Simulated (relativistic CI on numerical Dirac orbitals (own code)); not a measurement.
**One change at a time: Fr LXXIV**

Base calculation: Dirac-Coulomb-Breit CI, separate exchange-only KLI orbitals for each configuration, model QED (radiative potential, 1s self-energy scaled to tabulated hydrogen-like ionisation energies), unscaled Slater integrals.

Configuration list (outside the closed core [Ne]): 3s2 3p2, 3s2 3p 3d, 3s 3p3, 3s2 3d2, 3p4, 3s 3p2 3d, 3p2 3d2, 3s 3p 3d2, 3p3 3d, 3s2 3d 4s, 3s2 3d 4p, 3s2 3p 4s, 3s 3p 3d 4s, 3p3 4s, 3s 3p 3d 4p, 3s2 3p 4p, 3p3 4p, 3s2 3p 4d, 3p2 3d 4s, 3s2 3p 4f, 3s 3p2 4s, 3p2 3d 4p, 3s 3p2 4p, 3s 3p2 4d, 3s 3p2 4f, 3s2 4s2, 3s2 3p 5s, 3s2 4s 4p, 3s2 3p 5p, 3s2 3p 5d, 3s2 3p 5f, 3s2 3p 5g, 3s2 4p2, 3s 3p 4s2, 3s 3p 4s 4p, 3s 3p2 5s. Levels of other configurations are missing.

Variants: (1) QED terms removed. Shifts of the energy above 3s2 3p2 3P_0, in eV, for the lowest level and the first level of each name with at least 55 % of one term (blank where a level changes its place among those of its configuration and J or its character, or is not in the variant):

```tsv
Level	Base	Δ(1)
3s2 3p2 3P_0	0.00	0.00
3s2 3p2 3P_1	775.96	-0.43
3s2 3p2 1D_2	786.99	-0.42
3s2 3p 3d 3F°_2	1045.89	+1.53
3s2 3p2 3P_2	1572.37	-0.76
3s2 3p2 1S_0	1597.53	-0.75
3s 3p3 3D°_3	1784.40	+7.13
3s 3p3 3P°_0	1796.37	+6.29
3s2 3p 3d 3P°_0	1879.60	+2.30
3s2 3p 3d 3F°_4	2010.23	+0.70
3s 3p2 3d 5D_0	2020.72	+9.50
3s2 3p 3d 3D°_3	2048.99	+0.82
3s2 3p 3d 1P°_1	2062.80	+0.80
3s 3p2 3d 3G_5	2220.87	+8.95
```

At this charge energies of transitions that change n are usually good to better than 1 %, and those within a shell (Δn = 0) to a few per cent.

Ionisation energy from the two ground configurations alone: base 9893.04 eV. The NIST ASD value (theoretical) is 9890 eV.

LS names give the leading component of a level, which can be under half, so a name can repeat, a term be missing and a line seem to break the LS rules.

Time and hardware: of two timed runs behind this, the shorter took 0.96 s of wall time and the longer 2 s, on one thread (processor not recorded).
